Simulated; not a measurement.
`CN1CCCC1=O` + `O[SiH2]F` → `CO[SiH2]F` + `O=C1CCCN1`  (substitution at a C–N bond)

Gas-phase electronic energies from the program, PBE0-D4/def2-TZVP geometries. CBS: MP2 limit from def2 TZ/QZ plus the TZ coupled-cluster correction, frozen cores. DFT in def2-TZVPP. Each species was taken in one conformer, which may not be the lowest.

Problem. Is it downhill or uphill in electronic energy at CCSD(T)/CBS, and by how much? (An estimate is asked.)

Solution. The program gave: Uphill: ΔE = +0.48 eV.

Problem. What do these levels give: BLYP-D4, B97M-V, B2PLYP, BLYP, CCSD/def2-SVP, HF/CBS(def2)? (Best estimate.)

Solution. The program gave: BLYP-D4 0.42, B97M-V 0.44, B2PLYP 0.43, BLYP 0.36, CCSD/def2-SVP 0.44, HF/CBS(def2) 0.31 eV.

Largest T1 diagnostic among the species: 0.013.

In def2-TZVPP, CCSD(T) changes the Hartree–Fock value by +0.16 eV (the triples alone add +0.02 eV) and MP2 changes it by +0.22 eV. The D4 term adds +0.04 eV with B3LYP and +0.02 eV with PBE0; it sums over pairs of atoms, weighted by their polarisabilities, and B3LYP, whose exchange is more repulsive, gets the larger term.

B3LYP here is the variant with VWN-RPA as its local correlation; programs differ in this.

Wall-clock times of runs on species here: PBE0-D4/def2-TZVP vibrational analysis (4 runs), 38 s to 3.6 min each. They ran on 2 to 4 threads of AMD EPYC 7R13 or Arm Neoverse V1 (where recorded), plus one NVIDIA H100 GPU for one of the runs. Some shared hosts and GPUs; development build.
